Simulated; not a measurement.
Input (r2SCAN/def2-TZVPD):

Input:
```yaml
crystal:
  periodic: [false, false, false]
  atoms:
    - {symbol: Rh, position_ang: [0.00000000, 0.00000000, 0.00000000]}
basis:
  gaussian:
    orbitals: def2-TZVPD
hamiltonian:
  xc: {name: r2SCAN}
total_charge: 1
magnetization: {spin_polarized: true, initial_magnetization: 2}
scf: {lower_state_search: full}
```

End of the output:

```
Functional definition: r2SCAN
integrals: 0.01 GiB planned
345 factors; their error is unknown
mean field: 0.13 GiB planned
mean field evaluation 1: about -2989.6165 eV, gradient 5.4e1 eV
mean field evaluation 2: about -2958.1985 eV, gradient 1.0e2 eV
mean field evaluation 4: about -2999.6528 eV, gradient 2.7e0 eV
mean field evaluation 8: about -2999.7109 eV, gradient 7.4e-2 eV
mean field evaluation 16: about -2999.7111 eV, gradient 1.1e-5 eV
mean field evaluation 32: about -2999.3255 eV, gradient 3.9e-2 eV
mean field evaluation 64: about -2998.2369 eV, gradient 7.9e0 eV
mean field evaluation 96: about -2977.0963 eV, gradient 8.0e0 eV
mean field evaluation 128: about -2999.7120 eV, gradient 1.0e-1 eV
mean field evaluation 160: about -2999.5174 eV, gradient 7.6e0 eV
mean field evaluation 192: about -2999.7121 eV, gradient 3.3e-1 eV
mean field -2999.71113093 eV, -110.2373507843 hartree, gradient 1.1e-5 eV, S^2 2.001458; 15 other end points of the search recorded, 0 dependent functions left out
reference -2999.71113661 eV, -110.2373509930 hartree; 9, 7 occupied and 31, 33 virtual orbitals, 345 factors
Total energy: -2999.71113661 eV, -110.2373509930 hartree
```
